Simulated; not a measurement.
Results of a calculation; reference values are marked as such.
Task: Db2+, 103 electrons, occupied as [Rn] 5f14 6d2 7s1 (the NIST ground configuration). Code: a radial shooting solver on a logarithmic mesh with Libxc functionals. Model: Dirac Kohn-Sham, LDA (Slater exchange, Perdew-Wang correlation), spin-unpolarised, spherical densities, finite nucleus; open shells fill j = l - 1/2 first; Fermi nuclear charge, rms radius 5.96 fm (estimated from 0.836 A^(1/3) + 0.57 fm). Some entries of the table are withheld. Estimate them.

| orbital | occ. | eigenvalue (hartree) | <1/r> (bohr^-1) |
|---|---|---|---|
| 1s1/2 | 2 | -5915.846 | 159.0 |
| 2s1/2 | 2 | -1166.132 | 41.64 |
| 2p1/2 | 2 | -1132.646 | 41.88 |
| 2p3/2 | 4 | -854.6953 | 26.61 |
| 3s1/2 | 2 | -306.8135 | 14.84 |
| 3p1/2 | 2 | -290.8016 | 14.81 |
| 3p3/2 | 4 | -224.6049 | 10.74 |
| 3d3/2 | 4 | (1) | 10.65 |
| 3d5/2 | 6 | (2) | 9.960 |
| 4s1/2 | 2 | -84.51829 | (3) |
| 4p1/2 | 2 | -76.88411 | (4) |
| 4p3/2 | 4 | -58.51704 | (5) |
| 4d3/2 | 4 | -46.50346 | 4.701 |
| 4d5/2 | 6 | -43.34780 | 4.457 |
| 4f5/2 | 6 | -27.51010 | 4.232 |
| 4f7/2 | 8 | -26.60863 | 4.141 |
| 5s1/2 | 2 | -20.74007 | 2.917 |
| 5p1/2 | 2 | (6) | (7) |
| 5p3/2 | 4 | (8) | (9) |
| 5d3/2 | 4 | (10) | 2.051 |
| 5d5/2 | 6 | (11) | 1.949 |
| 6s1/2 | 2 | -3.69371 | 1.229 |
| 6p1/2 | 2 | -2.65055 | 1.109 |
| 6p3/2 | 4 | -1.80913 | 0.8761 |
| 5f5/2 | 6 | -1.54815 | 1.486 |
| 5f7/2 | 8 | -1.42517 | 1.443 |
| 7s1/2 | 1 | -0.76479 | 0.4587 |
| 6d3/2 | 2 | -0.72142 | 0.6059 |
| 6d5/2 | 0 | -0.66674 | 0.5676 |

Result: 
(1) 3d3/2 eigenvalue (hartree): -199.3672
(2) 3d5/2 eigenvalue (hartree): -187.1728
(3) 4s1/2 <1/r> (bohr^-1): 6.355
(4) 4p1/2 <1/r> (bohr^-1): 6.263
(5) 4p3/2 <1/r> (bohr^-1): 4.869
(6) 5p1/2 eigenvalue (hartree): -17.46457
(7) 5p1/2 <1/r> (bohr^-1): 2.809
(8) 5p3/2 eigenvalue (hartree): -12.46910
(9) 5p3/2 <1/r> (bohr^-1): 2.266
(10) 5d3/2 eigenvalue (hartree): -7.68083
(11) 5d5/2 eigenvalue (hartree): -6.95341

Cost: the calculation behind this took 0.17 s of wall time on one thread (processor not recorded).
